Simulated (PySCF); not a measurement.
Someone meant to run B3LYP/6-311G** run with PySCF on CH₃S (SMILES [CH2]S), doublet, at a GFN2-xTB geometry.

Input for PySCF:
```python
from pyscf import gto, scf, dft

mol = gto.Mole()
mol.atom = '''
    C     0.081337    1.122037   -0.125507
    S    -0.072916   -0.562038    0.133098
    H     0.801812   -0.957823   -0.794812
    H    -0.532767    1.739243    0.497872
    H     0.409589    1.478970   -1.079581
'''
mol.basis = '6-311g**'
mol.charge = 0
mol.spin = 1
mol.verbose = 5
mol.unit = 'Bohr'
mol.build()

mf = dft.UKS(mol)
mf.xc = 'b3lyp'
mf.kernel()
```

What the program printed (banner, timings and long lists left out):

```
PySCF version 2.14.0

[INPUT] verbose = 5
[INPUT] max_memory = 4000
[INPUT] num. atoms = 5
[INPUT] num. electrons = 25
[INPUT] charge = 0
[INPUT] spin (= nelec alpha-beta = 2S) = 1
[INPUT] symmetry False subgroup None
[INPUT] Mole.unit = Bohr
[INPUT] Symbol           X                Y                Z      unit          X                Y                Z       unit  Magmom
[...]
[INPUT] ---------------- BASIS SET ----------------
[INPUT] l, kappa, [nprim/nctr], expnt,             c_1 c_2 ...
[INPUT] H
[...]
                                5.09479           0.190373
                                1.15879           0.852161
[...]
[INPUT] S
[...]
                                13961.7           0.005793
                                3169.91           0.029954
                                902.456           0.119028
                                297.158           0.368432
                                108.702           0.577299
[...]
                                43.1553           0.624465
                                18.1079           0.283366
[...]
                                117.221           0.064024
                                37.7749           0.277614
                                14.0584           0.745076
[...]
                                2.26297           0.443818
[...]
[INPUT] C
[...]
                                682.024           0.0152306
                                154.973           0.0761269
                                44.4553           0.260801
                                13.029            0.616462
                                1.82773           0.221006
[...]
                                4.80331           0.919999
                                1.45933           -0.00303068
[...]
                                4.80331           0.237594
                                1.45933           0.815854
[...]
nuclear repulsion = 96.5031041756867
number of shells = 32
number of NR pGTOs = 100
number of NR cGTOs = 62
basis = 6-311g**
ecp = {}

******** <class 'pyscf.dft.uks.UKS'> ********
method = UKS
initial guess = minao
damping factor = 0
level_shift factor = 0
DIIS = <class 'pyscf.scf.diis.CDIIS'>
diis_start_cycle = 1
diis_space = 8
diis_damp = 0
SCF conv_tol = 1e-09
SCF conv_tol_grad = None
SCF max_cycles = 50
direct_scf = True
direct_scf_tol = 1e-13
number electrons alpha = 13  beta = 12
XC library pyscf.dft.libxc version 7.1.2
[...]
  alpha mo_energy =
[-8.88113357e+01 -1.02422815e+01 -8.04131139e+00 -6.00711400e+00
 -5.98460322e+00 -5.95884004e+00 -1.08015272e+00 -8.70159587e-01
 -7.19989949e-01 -5.62270798e-01 -4.51079762e-01 -3.02784223e-01
 -1.00397249e-01  5.45164723e-02  6.21668994e-02  1.05706552e-01
  1.39094664e-01  1.53182691e-01  1.91780669e-01  2.60645223e-01
  3.85605256e-01  3.98131091e-01  4.35261117e-01  4.50590652e-01
  5.68941686e-01  5.78279192e-01  6.64400492e-01  7.49234373e-01
  9.20997595e-01  9.85589793e-01  1.03813321e+00  1.08348767e+00
  1.30696249e+00  1.38779962e+00  1.41182872e+00  1.49742114e+00
  1.61675508e+00  1.65697174e+00  1.82454987e+00  1.87297644e+00
  1.91958049e+00  2.06524599e+00  2.15119009e+00  2.26694003e+00
  2.30474501e+00  2.37746837e+00  2.56283443e+00  2.72718913e+00
  2.78487088e+00  3.01048910e+00  3.19194608e+00  3.23640568e+00
  3.93256991e+00  4.67490443e+00  5.37304182e+00  5.79801513e+00
  8.37366263e+00  1.73953907e+01  1.82526158e+01  1.92070561e+01
  2.45315516e+01  1.89791147e+02]
  beta  mo_energy =
[-8.88099841e+01 -1.02360344e+01 -8.03989418e+00 -6.00607419e+00
 -5.98396219e+00 -5.95396734e+00 -1.06949562e+00 -8.64527333e-01
 -7.04761592e-01 -5.32312816e-01 -4.41859417e-01 -2.85566105e-01
  5.18813173e-04  5.56569813e-02  6.38148424e-02  1.08474449e-01
  1.44820802e-01  1.65551158e-01  1.97109157e-01  2.70907821e-01
  3.94172309e-01  4.10706395e-01  4.44293827e-01  4.52985883e-01
  5.81240259e-01  5.86541708e-01  6.72533148e-01  7.61047871e-01
  9.37048635e-01  1.01084304e+00  1.04875022e+00  1.09067956e+00
  1.32314037e+00  1.40998825e+00  1.42193810e+00  1.50692259e+00
  1.62856390e+00  1.66643001e+00  1.83794879e+00  1.87978441e+00
  1.92384434e+00  2.06948838e+00  2.17228554e+00  2.27648624e+00
  2.31443479e+00  2.38285614e+00  2.58437694e+00  2.73204580e+00
  2.79763177e+00  3.01392400e+00  3.20076237e+00  3.24475863e+00
  3.93973009e+00  4.67847915e+00  5.37642056e+00  5.80136056e+00
  8.37738111e+00  1.74030048e+01  1.82546355e+01  1.92099298e+01
  2.45379945e+01  1.89792434e+02]
multiplicity <S^2> = 0.75176681  2S+1 = 2.001766
nelec by numeric integration = [13.00000378 12.0000016 ]
E1 = -784.1735847408631  E2 = 253.32648325283867  Ecoul = 287.24942280184536  Exc = -33.92293954900669
Extra cycle  E= -434.343997312338  delta_E= -1.91e-11  |g|= 1.28e-06  |ddm|= 4.7e-05
converged SCF energy = -434.343997312338  <S^2> = 0.75176681  2S+1 = 2.001766
```

Q: Diagnose this run.

A: unit='Bohr' was typed over coordinates in ångström. The run ends without an error, but with the wrong result: -434.34400 Eh against -438.07747 Eh for the correct input (3.73 Eh). Signs: nuclear repulsion 96.50 Eh in place of 51.07 Eh. Mend: drop the unit.
```diff
 mol.spin = 1
-mol.unit = 'Bohr'
 mol.build()
```
